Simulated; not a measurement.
**Which method gave which barrier?**

Saddle point of CH₅InOS, singlet (CH₅InOS ([CH3][In]([OH])[SH]) → CH₃InS ([CH3][In][S]) + H₂O (still joined by a long In–O bond); bonds formed: O2–H4; bonds broken: S3–H4; bonds weakened to dative contacts: In1–O2), PBE0-D4/def2-TZVP structure:

```xyz
9
angstrom
In -0.4591 -0.4826 0.0606
O -0.0476 0.2549 -1.9204
S -1.6277 -1.9310 -1.2801
H -0.7963 -0.8362 -2.0938
C 0.4137 0.5410 1.6919
H 0.8114 0.2891 -2.3507
H -0.0288 0.2129 2.6308
H 0.2489 1.6100 1.5575
H 1.4855 0.3417 1.7042
```

Program: an electronic-structure code. Basis: def2-TZVPP, with def2-QZVPP for the basis limit. Cores are frozen in the correlated methods. Filled d shells of the heavier atoms are correlated. Core potentials replace the inner electrons of the atoms past krypton. The def2 sets are not built for correlating such inner shells, so the correlated values are less sure here. Extrapolation: Hartree–Fock as exp(−7.88 √X), correlation as X^−2.97. Four methods, as single points on the PBE0-D4 structures, gave these electronic barriers from the start structure: 15.71, 17.94, 20.18, 33.86 kcal/mol.

The methods were, in alphabetical order, HF, MP2, PBE-D4, r2SCAN-D4. Which gave which? (Judge from chemistry; the calculation decides.)

Computed: PBE-D4 15.71; r2SCAN-D4 17.94; MP2 20.18; HF 33.86 kcal/mol. For comparison, CCSD(T) at an estimated basis limit (MP2 extrapolated from triple and quadruple zeta, plus CCSD(T) − MP2 in triple zeta) gives 21.78 kcal/mol.

T1 diagnostic: at most 0.016.

Labels in which every atom is bracketed show which atoms are joined, not bond orders.

For scale, one of the runs: CCSD(T)/def2-TZVPP, 224 basis functions, launched by `dft run in.yaml --threads 4 --pin off --events-out ev --progress --plain --max-ram 9574MiB`. Hardware: 4 CPU threads of an Arm Neoverse V1, shared host. Wall time 2.5 min; peak host memory 3.9 GiB.
